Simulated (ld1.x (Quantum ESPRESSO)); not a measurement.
## Building the RRKJ potential for francium (PBEsol, scalar-relativistic).

```json
{
  "Element": "Fr (Z = 87)",
  "Generator": "ld1.x (Quantum ESPRESSO) 7.5",
  "Type": "norm-conserving RRKJ (Kleinman–Bylander form)",
  "Functional": "PBEsol",
  "Relativity": "scalar-relativistic",
  "Frozen core": "[Xe] 4f14 5d10",
  "Valence charge": "9",
  "Reference configuration": "6s2 6p6 7s1 7p0",
  "Partial waves": "6s (bound): rc 2.75 bohr; 6p (bound): rc 3.80 bohr; 6d channel at 0.2 Ry: rc 3.05 bohr",
  "Local potential": "the d channel",
  "Core correction": "none",
  "rho0": "0.01"
}
```

Occupied shells without a wave of their own: 7s. They enter only through the test configuration that unscreens the potential.

All-electron outer shells of the reference configuration (PBEsol, scalar-relativistic, ld1.x):

```json
{"shell": "5d", "level (eV)": "-57.61", "outermost node (bohr)": "0.47", "outermost maximum (bohr)": "0.90"}
{"shell": "6s", "level (eV)": "-28.53", "outermost node (bohr)": "0.88", "outermost maximum (bohr)": "1.58"}
{"shell": "6p", "level (eV)": "-12.24", "outermost node (bohr)": "1.01", "outermost maximum (bohr)": "1.93"}
{"shell": "7s", "level (eV)": "-2.17", "outermost node (bohr)": "2.12", "outermost maximum (bohr)": "4.58"}
{"shell": "7p", "level (eV)": "-0.58", "outermost node (bohr)": "2.81", "outermost maximum (bohr)": "6.92"}
```

(1) Estimate the cutoffs (Ry, on a coarse ladder) from which the occupation-weighted sum of valence levels, in a spherical-Bessel basis at the reference potential, stays within 10 and 1 mRy of its value at 400 Ry.

(2) Does the potential have ghost states?

(3) Which valence shell sets the plane-wave cutoff?

(4) Tests: 6s2 6p6 7s0 7p0; 6s2 6p6 7s0.5 7p0; 6s2 6p6 7s0 7p1; 6s1 6p6 7s1 7p0; 6s2 6p5 7s1 7p0. Which has the largest error in its energy relative to the reference configuration, and how large is it?

Answers

(1) 15 Ry and 18 Ry.

(2) No extra level below or beside the all-electron valence levels (s, p, d, f tested).

(3) 6s: its level needs 18 Ry to come within 1 mRy, against 12 Ry for 7s.

(4) 6s2 6p6 7s0 7p0, with -186 meV (all-electron minus pseudo) on +3.97 eV.

Timing: the run behind this needed 7.2 s of wall time on one thread (processor not recorded).
